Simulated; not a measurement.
`CO[SiH2]N`. The species carries charge 0 and has multiplicity 1.

```xyz
11

C    -0.470    1.797   -0.429
O     0.179    0.767    0.276
Si   -0.042   -0.823   -0.096
N     0.879   -1.857    0.892
H    -1.561    1.723   -0.341
H    -0.157    2.754   -0.009
H    -0.209    1.786   -1.495
H     0.368   -1.037   -1.510
H    -1.479   -1.159    0.093
H     1.876   -1.931    0.770
H     0.615   -2.022    1.849
```

(1) What are the harmonic wavenumbers in cm⁻¹ at PBE0-D4/def2-TZVP (finite differences of forces, unscaled)? (Estimate.)

(2) Is this a minimum?

(3) Give the ideal-gas thermochemistry at 298.15 K and 1 bar (rigid rotor, harmonic oscillator; point group Cs, symmetry number 1).

(4) And at 400, 500, 600, 800 and 1000 K?

(5) Rotational constants (cm⁻¹)?

## Answers

(1) The calculation gave: 50, 98, 166, 232, 307, 397, 569, 766, 786, 878, 904, 943, 959, 1143, 1182, 1215, 1480, 1496, 1497, 1585, 2206, 2211, 3006, 3063, 3116, 3612, 3705.

(2) Yes, all 27 modes are real.

(3) Zero-point energy 224.7 kJ/mol; H(298) − E = 245.3 kJ/mol; entropy 337.4 J/(mol·K), of which translation 163.1, rotation 104.6, vibration 69.8; G(298) − E = 144.7 kJ/mol. Modes under 100 cm⁻¹ are hindered rotations or soft bends, so the harmonic entropy is rough.

(4) 
| T (K) | H − E (kJ/mol) | S (J/mol/K) | G − E (kJ/mol) |
| --- | --- | --- | --- |
| 400 | 256.6 | 369.8 | 108.6 |
| 500 | 269.5 | 398.7 | 70.2 |
| 600 | 284.1 | 425.3 | 29.0 |
| 800 | 317.1 | 472.6 | -60.9 |
| 1000 | 354.1 | 513.8 | -159.7 |

(5) 0.6699, 0.1039, 0.09613.

Wall times of runs on this molecule (11 atoms): PBE0-D4/def2-TZVP relaxation, 23 s; PBE0-D4/def2-TZVP vibrational analysis, 1.9 min. They ran on 2 threads (processor not recorded). The program was a development build.
